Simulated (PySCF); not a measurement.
C₃H₄O₂Si, SMILES O=C1CC(=O)[SiH2]1. Heavy atoms are numbered as in [O:1]=[C:2]1[CH2:3][C:4](=[O:5])[SiH2:6]1. Hydrogens are named by the atom that carries them.

Geometry optimised at B3LYP-D3(BJ)/def2-SVP. This is a generated structure with no PubChem entry under its InChIKey; it may be hypothetical.

These are B3LYP/def2-TZVP (PySCF) values and carry that method's errors.

ESP charges are fitted to the potential on shells at 1.4 to 2.0 van der Waals radii. Atomic charges (e), one atom of each kind:

```
atom        ESP fit  meta-Löwdin  Löwdin  Mulliken    IAO
----------  -------  -----------  ------  --------  -----
O1            -0.45        -0.35    0.15     -0.23  -0.36
C2             0.55         0.19   -0.38      0.05   0.17
C3 (CH2)      -0.60        -0.31   -0.21     -0.10  -0.38
Si6 (SiH2)    -0.03         0.44    0.40      0.21   0.58
H on C3        0.21         0.15    0.16      0.14   0.19
H on Si6       0.01        -0.06   -0.02     -0.02  -0.09
```

Computed Mayer and Wiberg (Löwdin basis) orders of the bonds:
```tsv
bond	Mayer	Wiberg
O1–C2	2.09	2.78
C2–C3	0.85	1.17
C3–C4	0.85	1.17
C4–O5	2.09	2.78
C2–Si6	0.93	0.98
C4–Si6	0.93	0.98
```
